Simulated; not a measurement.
Question: Coulomb parameter of the 4d shell of neutral silver in the model configuration [Kr] 4d8.5 5s1 5p1.5, as a second difference U = [E(n + 0.5) + E(n - 0.5) - 2 E(n)] / (0.5)^2 with all orbitals relaxed. "Bare": the charge of the atom changes with n. "Screened": the 5p shell takes up the change at fixed total charge, which measures U(4d,4d) + U(5p,5p) - 2 U(4d,5p). All-electron calculation, scalar-relativistic Kohn-Sham, PBE, spin-unpolarised, spherical densities, point nucleus. Program: a radial shooting solver on a logarithmic mesh with Libxc functionals. Estimate both.

Answer: U(bare) = 10.697 eV, U(screened by 5p) = 3.743 eV, against the Slater integral F0(4d,4d) = 18.887 eV with frozen orbitals. The step up makes a negative ion, whose loosely bound charge lowers the bare value.

Run times: 5 timed runs behind this needed 0.13 to 0.17 s of wall time each (median 0.14 s), on one thread (processor not recorded).
